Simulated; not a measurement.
Reactions of BClH4SeSi (`[SiH3][Se]BCl`).

Program: an electronic-structure code. Geometries: PBE0-D4/def2-TZVP. ΔE: electronic, gas phase. CCSD(T)/CBS is the MP2 limit (def2-TZVPP, def2-QZVPP) plus CCSD(T) − MP2 in def2-TZVPP, frozen cores. This one scheme is used for every species. Double bonds are as drawn, so ΔE can hold a change between cis and trans. Functionals use def2-TZVPP. def2 core potentials past Kr. For Br, Cd, Se outer-core shells are correlated without core-valence functions, which leaves a few kJ/mol of doubt a bond. Scalar relativity is left out up to krypton. One conformer a species, not always the lowest.

```
                                                           reaction  r2SCAN-D4 (kcal/mol)  MP2/CBS(def2) (kcal/mol)  ωB97X-V (kcal/mol)  CCSD(T)/CBS(def2) (kcal/mol)
       `[SiH3][Se]BCl` + acetic acid → `CC(=O)OBCl` + `[SiH3][SeH]`                  -6.4                      -4.9                -8.0                          -6.6
          `[SiH3][Se]BCl` + `C/C=C\F` → `C[Se]BCl` + `F/C=C/[SiH3]`                  14.2                      14.9                14.2                          14.5
`[SiH3][Se]BCl` + `[OH][Cd][Br]` → `[SiH3][O][Cd][Br]` + `ClB[SeH]`                 -10.9                     -10.3               -12.3                         -11.3
          `[SiH3][Se]BCl` + `N[SiH3]` → `N[SiH2][Se][SiH3]` + `BCl`                  -0.6                      -1.1                -1.2                          -1.0
           `[SiH3][Se]BCl` + silanol → `[SiH3]OBCl` + `[SiH3][SeH]`                 -16.6                     -14.6               -17.9                         -16.2
    `[SiH3][Se]BCl` + `C[SiH](F)P` → `F[SiH]([SiH3])P` + `C[Se]BCl`                  25.8                      29.1                25.8                          26.8
  `[SiH3][Se]BCl` + `[AlH2][CH2]Cl` → `[AlH2][Se][SiH3]` + `ClBCCl`                 -17.8                     -17.1               -17.4                         -17.2
                `[SiH3][Se]BCl` + `CNCN` → `CNBCl` + `NC[Se][SiH3]`                 -19.2                     -19.4               -19.5                         -19.1
          `[SiH3][Se]BCl` + `CC(C)BN` → `NB[Se][SiH3]` + `CC(C)BCl`                   0.7                       0.8                 0.3                           0.8
                     `[SiH3][Se]BCl` + CH₄ → `[SiH3][SeH]` + `CBCl`                  16.8                      18.7                15.0                          16.9
```

Largest T1 diagnostic: 0.015, for `CC(=O)O`.

Wall times of runs on species here (4 to 15 atoms): PBE0-D4/def2-TZVPP single point (28 runs), 0.25 to 4.6 s each on 2 to 4 threads; r2SCAN-D4/def2-TZVPP single point (28 runs), 0.6 to 7 s each on 2 to 4 threads; CCSD(T)/def2-QZVPP single point (4 runs), 4.8 to 49 s each on 2 to 4 threads, plus one NVIDIA H100 GPU for one of the runs; MP2/def2-QZVPP single point (24 runs), 4.3 to 37 s each on 2 to 4 threads; CCSD(T)/def2-TZVPP single point (28 runs), 0.55 s to 14 min each on 2 to 4 threads, plus one NVIDIA H100 GPU for one of the runs; PBE0-D4/def2-TZVP vibrational analysis (24 runs), 1.7 s to 3.7 min each on 2 to 4 threads. They ran on various Arm Neoverse and Intel Xeon processors (where recorded). Some hosts and some GPUs were shared, so the times are rough. The program was a development build.
